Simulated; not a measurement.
F3OSi, charge -1, singlet, at a GFN2-xTB geometry (a state made from the parent by changing its charge) (a gas-phase anion, which may not be bound at this level); CAM-B3LYP/cc-pVDZ.

Here is a job for the program.
Input:
```yaml
crystal:
  periodic: [false, false, false]
  atoms:
    - {symbol: O, position_ang: [1.68604415, -0.18233265, 0.20883103]}
    - {symbol: Si, position_ang: [0.18845408, -0.02037985, 0.02334165]}
    - {symbol: F, position_ang: [-0.41733793, 1.45603699, -0.31194062]}
    - {symbol: F, position_ang: [-0.81254396, -0.40873416, 1.25069193]}
    - {symbol: F, position_ang: [-0.56197481, -0.85352738, -1.16068814]}
basis:
  gaussian:
    orbitals: cc-pVDZ
hamiltonian:
  xc: cam_b3lyp
total_charge: -1
```

What the program printed (banner, timings and long lists left out):

```
Functional definition: CAM-B3LYP
699 factors; integrals over basis functions are off by at most 3.3e-4 eV
185 factors; integrals over basis functions are off by at most 4.2e-6 eV
mean field evaluation 1: about -18075.8560 eV, gradient 4.7e1 eV
mean field evaluation 2: about -18069.1126 eV, gradient 7.8e1 eV
mean field evaluation 4: about -18080.1095 eV, gradient 2.8e0 eV
mean field evaluation 8: about -18080.2382 eV, gradient 8.7e-2 eV
mean field evaluation 16: about -18080.2382 eV, gradient 6.3e-5 eV
mean field -18080.23819719 eV, -664.4364985211 hartree, gradient 6.3e-5 eV, S^2 0.000000; 0 other end points of the search recorded, 0 dependent functions left out
reference -18080.23828679 eV, -664.4365018138 hartree; 25, 25 occupied and 49, 49 virtual orbitals, 699 factors
Total energy: -18080.23828679 eV, -664.4365018138 hartree
```
